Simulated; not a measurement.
A geometry optimisation was started from the structure below. Bi(CH3)2, start shape: bent 90.

```xyz
9

Bi     0.0000     0.0000    -1.5470
C      1.5474     0.0000     0.0004
H      1.0781     0.0000     0.9842
H      2.1680    -0.8898    -0.1056
H      2.1680     0.8898    -0.1056
C     -1.5474     0.0000     0.0004
H     -2.5312     0.0000    -0.4688
H     -1.4414    -0.8898     0.6210
H     -1.4414     0.8898     0.6210
```
Charge 0, spin multiplicity 2.

Q: Where does a relaxation with PBE0-D3(BJ)/def2-TZVP with def2 ECPs, unrestricted take it?

A: After 6 energy evaluations the energy has fallen by 1.77 kcal/mol and the intended bonds are there, in a shape that is bent, 93°. The end point (Cs): first-order saddle, 89i cm⁻¹. The lowest imaginary mode moves mainly H4, H5, H3. The symmetry of the start probably held the run here.
Displaced along the imaginary mode, the structure relaxes by a further 0.47 kcal/mol and now the bonds are those of the previous point, in a shape that is bent, 92° (now against before: another conformation, C–Bi–C–H torsions 60/180° against 0/60/120/180°). The end point (C2v): minimum.

Final distances Bi1–C2 2.257 Å, Bi1–C6 2.257 Å; angles at Bi1 92°.

At the end point <S²> = 0.75. Spin–orbit coupling is left out, which matters for heavy atoms. Bonds are judged by distance (1.2 times the sum of covalent radii, 1.32 for bridging hydrogen, 1.5 where pieces are held stiffly; atoms across a flat four-ring of two O, N, S or halogen bridges, and doubly bridged s-block atoms, are not joined).

The first relaxation and Hessian took very roughly 3 core-minutes.
